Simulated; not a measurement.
```yaml
crystal:
  periodic: [false, false, false]
  atoms:
    - {symbol: C, position_ang: [-0.678839, -1.836027, 1.925217]}
    - {symbol: O, position_ang: [-0.338318, -0.908894, 0.953807]}
    - {symbol: Zr, position_ang: [0.139988, 0.380118, -0.398400]}
    - {symbol: N, position_ang: [1.095427, -0.507660, -1.978735]}
    - {symbol: N, position_ang: [1.396132, 1.818139, 0.344913]}
    - {symbol: N, position_ang: [-1.512703, 1.336446, -1.141649]}
    - {symbol: H, position_ang: [-0.110195, -2.764216, 1.795013]}
    - {symbol: H, position_ang: [-1.746124, -2.081081, 1.873390]}
    - {symbol: H, position_ang: [-0.467906, -1.445893, 2.927784]}
    - {symbol: H, position_ang: [1.946489, -0.167821, -2.404335]}
    - {symbol: H, position_ang: [0.877000, -1.411218, -2.376185]}
    - {symbol: H, position_ang: [2.142455, 1.671209, 1.010879]}
    - {symbol: H, position_ang: [1.284663, 2.812317, 0.203044]}
    - {symbol: H, position_ang: [-1.703394, 1.482132, -2.123162]}
    - {symbol: H, position_ang: [-2.324673, 1.622460, -0.611570]}
basis:
  gaussian: {orbitals: def2-SVPD}
hamiltonian: {xc: {name: wB97X-D}}
```

```sh
$ dft run in.yaml --threads 4 --pin off --events-out ev --progress --plain --max-ram 11315MiB
```

Output, abridged:

```
Error: YAML parse error: error: line 21 column 19: hamiltonian.xc: no functional is named "wB97X-D"; the names, which are not case-sensitive, are SVWN5, SPW92, PBE, PBE0, PBEsol, revPBE, revPBE0, RPBE, rPW86-PBE, HSE06, wPBEh, LC-wPBE, HISS, HF, BLYP, B3LYP, B3LYP5, BHLYP, CAM-B3LYP, r2SCAN, r2SCANh, r2SCAN0, r2SCAN50, B97, wB97, wB97X, wB97X-V, B97M-V, wB97M-V, B2PLYP, B2GP-PLYP, PBE0-DH, PBE-QIDH
19 | basis:
20 |   gaussian: {orbitals: def2-SVPD}
21 | hamiltonian: {xc: {name: wB97X-D}}
```

In this input the method's name isn't one that the program takes here. The program refused the input.
